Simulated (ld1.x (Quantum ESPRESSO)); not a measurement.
Ra (Z = 88): TM pseudisation with LDA (PZ), scalar-relativistic reference atom.

Ra (Z = 88), norm-conserving Troullier–Martins (Kleinman–Bylander form), made with ld1.x (Quantum ESPRESSO) 7.5 (LDA (PZ), scalar-relativistic). Core [Rn], reference 6d0 7s1 7p0 (charge +1). Waves: 7s (bound): rc 3.70 bohr; 6d (bound, empty): rc 4.20 bohr; 7p (bound, empty): rc 3.55 bohr. Local part: the p channel. Core correction: none.

Question: Estimate the cutoffs (Ry, on a coarse ladder) from which the occupation-weighted sum of valence levels, in a spherical-Bessel basis at the reference potential, stays within 10 and 1 mRy of its value at 400 Ry.

Answer: 6 Ry and 6 Ry.

Question: Does the potential have ghost states?

Answer: Ghost states, extra bound levels that the all-electron valence spectrum of the same l lacks: s at -53.5 eV, p at -2.04 eV. A true bound ghost makes a file unfit for plane-wave use. The logarithmic derivative shows an extra or strongly shifted pseudo pole above the reference energy (p near -0.14 Ry).

Question: Tests: 6d0 7s2 7p0; 6d0 7s1.5 7p0; 6d0 7s1 7p1; 6d0 7s0 7p1; 6d1 7s1 7p0; 6d1 7s0 7p0; 6d0.5 7s1.5 7p0. Which has the largest error in its energy relative to the reference configuration, and how large is it?

Answer: 6d0 7s0 7p1, with -1325 meV (all-electron minus pseudo) on +3.18 eV.

Timing: the run behind this took 3.5 s of wall time on one thread (processor not recorded).
